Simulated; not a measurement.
Reactions of CH5AlClN, SMILES `[CH3][Al]([NH2])[Cl]`.

Program: an electronic-structure code. Geometries: PBE0-D4/def2-TZVP. ΔE: electronic, gas phase. CCSD(T)/CBS is the MP2 limit (def2-TZVPP, def2-QZVPP) plus CCSD(T) − MP2 in def2-TZVPP, frozen cores. This one scheme is used for every species. Double bonds are as drawn, so ΔE can hold a change between cis and trans. Functionals use def2-TZVPP. For Ga, Se, Ti outer-core shells are correlated without core-valence functions, which leaves a few kJ/mol of doubt a bond. Scalar relativity is left out up to krypton. Each species was taken in one conformer, which may not be the lowest.

| reaction | CCSD(T)/CBS(def2) (kJ/mol) |
| --- | --- |
| `[CH3][Al]([NH2])[Cl]` + `N[SiH](O)F` → `[CH3][Al]([Cl])[SiH](O)F` + `NN` | 374 |
| `[CH3][Al]([NH2])[Cl]` + `[OH][AlH][SH]` → `[CH3][Al]([NH2])[SH]` + `[OH][AlH][Cl]` | ? |
| `[CH3][Al]([NH2])[Cl]` + `C[SiH3]` → `[NH2][Al]([Cl])[CH2][SiH3]` + CH₄ | ? |
| `[CH3][Al]([NH2])[Cl]` + `N#COCN` → `[NH2][Al]([NH2])[Cl]` + `CCOC#N` | -92 |
| `[CH3][Al]([NH2])[Cl]` + `C/C=N/C` → `[CH3][Al]([CH3])[NH2]` + `C/N=C/Cl` | 198 |
| `[CH3][Al]([NH2])[Cl]` + `OCO[SiH2]F` → `[NH2][Al]([F])[Cl]` + `C[SiH2]OCO` | -29 |
| `[CH3][Al]([NH2])[Cl]` + `[SiH3][CH2][GaH][SH]` → `[NH2][Al]([Cl])[CH2][SiH3]` + `[CH3][GaH][SH]` | ? |
| `[CH3][Al]([NH2])[Cl]` + NH₃ → `[CH3][Al]([NH2])[NH2]` + HCl | 87 |
| `[CH3][Al]([NH2])[Cl]` + `[OH][Ti]([F])([F])[SeH]` → `C[Se][Ti]([OH])([F])[F]` + `[NH2][AlH][Cl]` | 51 |
| `[CH3][Al]([NH2])[Cl]` + `C=C(C)[SiH3]` → `[CH3][AlH][Cl]` + `C/C([SiH3])=C\N` | 138 |

Question: Fill in the missing values. (An estimate is asked.)

Answer: the program gave: `[CH3][Al]([NH2])[Cl]` + `[OH][AlH][SH]` → `[CH3][Al]([NH2])[SH]` + `[OH][AlH][Cl]`: +2.2 kJ/mol; `[CH3][Al]([NH2])[Cl]` + `C[SiH3]` → `[NH2][Al]([Cl])[CH2][SiH3]` + CH₄: -16.4 kJ/mol; `[CH3][Al]([NH2])[Cl]` + `[SiH3][CH2][GaH][SH]` → `[NH2][Al]([Cl])[CH2][SiH3]` + `[CH3][GaH][SH]`: +0.9 kJ/mol.

Largest T1 diagnostic: 0.023, for `[OH][Ti]([F])([F])[SeH]`.

Wall-clock times of runs on species here (2 to 14 atoms): PBE0-D4/def2-TZVPP single point (30 runs), 0.2 to 6 s each on 2 to 4 threads, plus one NVIDIA H100 GPU for one of the runs; PBE0-D4/def2-TZVP vibrational analysis (22 runs), 1.5 s to 4.3 min each on 2 to 4 threads. They ran on various AMD EPYC, Arm Neoverse and Intel Xeon processors (where recorded). Some hosts and some GPUs were shared, so the times are rough. The program was a development build.
